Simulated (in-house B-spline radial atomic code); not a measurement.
## Rf⁴⁺: [Xe] 4f14 5d10 5f14 6s2 (6p1/2)2 (6p3/2)3 7s1 (with a hole in an inner shell)

Computed with a B-spline radial code for spherical atoms: Dirac-Hartree-Fock, average of the jj configuration, Fermi nucleus of rms radius 5.95324 fm.

Screening seen three ways: the hydrogenic charge with the same mean radius, Z_r = [3n² - l(l+1)]/(2<r>), the one with the same energy, Z_e = n√(-2ε), and Slater's rules. Values are occupation-weighted means over j. An effective charge above Z reflects the relativistic contraction of the inner shells.

```tsv
shell	electrons	ε (eV)	<r> (bohr)	Z_r	Z_e	Slater
1s	2	-158120	0.01124	133.40	107.80	103.70
2s	2	-31271	0.04624	129.76	95.88	99.85
2p	6	-25480	0.04466	111.95	86.55	99.85
3s	2	-8322.7	0.1213	111.28	74.20	92.75
3p	6	-6714.3	0.1273	98.20	66.64	92.75
3d	10	-5245.3	0.1188	88.37	58.90	82.85
4s	2	-2351.5	0.2612	91.90	52.59	76.25
4p	6	-1813.8	0.2837	81.07	46.18	76.25
4d	10	-1264.9	0.2963	70.88	38.57	64.85
4f	14	-773.05	0.2849	63.18	30.15	53.45
5s	2	-609.24	0.5299	70.77	33.46	46.35
5p	6	-430.66	0.5979	61.05	28.13	46.35
5d	10	-238.56	0.6933	49.76	20.94	32.85
6s	2	-133.01	1.143	47.25	18.76	14.70
6p	5	-87.137	1.38	38.42	15.18	14.70
5f	14	-70.866	0.9163	34.38	11.41	21.45
7s	1	-40.78	2.62	28.05	12.12	6.05
```

The least bound orbital is 7s1/2 at -40.78 eV, and it is also the most diffuse (<r> = 2.62 bohr). The part-filled 6p shell lies below the filled 5f shell in orbital energy.

For the 1s electron the small component carries 17.1 % of the norm, the zero-frequency Breit interaction raises the level by 793.9 eV, self-energy by 590.1 eV, and vacuum polarisation lowers it by 179.7 eV.

Time and hardware: the run behind this took 1.9 s of wall time on one thread (processor not recorded).
